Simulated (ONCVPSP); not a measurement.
**Hardness and transferability of assorted potentials**

Generated with ld1.x 7.5 (TM, RRKJ, ultrasoft, PAW), atompaw 4.2 or ONCVPSP 4.0.1. The cutoff is in Ry: for ld1.x and atompaw files where the sum of valence levels is converged to 10 mRy in a Bessel basis, for ONCV files where the hardest occupied wave has 1 mHa per electron of residual kinetic energy. The error is the largest all-electron minus pseudo excitation energy over each file’s own test configurations (ionisations up to +4, promotions, holes and added fractions of an electron), all of which were solved. The labels leave out finer settings (local radius, basis sizes, second energies), which also bear on the numbers. Spin-polarised tests are not counted. The rows are a selection from randomly drawn settings: files with unsolved tests, undetermined cutoffs or missed reference levels are left out.

A true bound ghost makes a file unfit for plane-wave use even where its test errors are small: the radial tests pick states by their node count and pass the ghost by.

| element | potential | cutoff (Ry) | largest error (meV) | bound ghosts |
| --- | --- | --- | --- | --- |
| Ca | ONCV, PBE, scalar-relativistic, rc 1.50/1.30/1.40 (spd), local smoothed, core correction yes, reference 3s2 3p6 4s2, qcut 8.3/6.7/7.4, projectors 2/2/1 | 51 | -0.5 | none |
| Se | ONCV, PBE, scalar-relativistic, rc 1.30/1.45 (sp), local smoothed, core correction no, reference 4s2 4p4, qcut 5.1/5.5, projectors 3/1 | 51 | -40 | s |
| Mo | ONCV, LDA (Perdew-Wang 92), scalar-relativistic, rc 1.35/1.85/1.75 (spd), local smoothed, core correction no, reference 4s2 4p6 4d6, qcut 6.8/6.1/5.5, projectors 2/2/2 | 44 | +1.7 | none |
| Am | ONCV, LDA (Perdew-Wang 92), scalar-relativistic, rc 2.00/2.65/2.55/1.50 (spdf), local smoothed, core correction no, reference 5f7 6s2 6p6, qcut 6.3/4.6/3.2/12, projectors 2/1/1/2 | 106 | +256 | s, p |
| Cm | ONCV, PBE, scalar-relativistic, rc 1.95/2.60/4.00/1.00 (spdf), local smoothed, core correction yes, reference 5f6 6s2 6p6 6d2 7s2, qcut 5.5/4.5/4.5/11.8, projectors 2/3/2/2 | 189 | -230 | s, p, d |

**Question.** Fill in the row for In: ONCV, PBE, scalar-relativistic, rc 1.65/1.35/1.70 (spd), local smoothed, core correction yes, reference 4s2 4p6 4d10 5s2, qcut 6.6/10.8/9.5, projectors 2/2/1.

**Answer.** cutoff 68 Ry, largest error -746 meV, bound ghosts: none.

**Question.** Fill in the row for Sc: ONCV, PBE, scalar-relativistic, rc 2.35/1.85/1.55 (spd), local smoothed, core correction yes, reference 3p6 3d1 4s1, qcut 2.2/7.2/12.1, projectors 3/2/2.

**Answer.** cutoff 85 Ry, largest error +131 meV, bound ghosts: s.

**Question.** Fill in the row for Lu: ONCV, PBE, scalar-relativistic, rc 2.50/2.25/3.20/1.20 (spdf), local smoothed, core correction no, reference 4f14 5p6 5d1 6s1.5 6p0.5, qcut 3/5.5/4.6/17, projectors 1/2/2/2.

**Answer.** cutoff 231 Ry, largest error -79 meV, bound ghosts: s.

Cost: 8 timed runs behind this needed 3.3 to 13 s of wall time each (median 4.7 s), on one thread (processor not recorded).
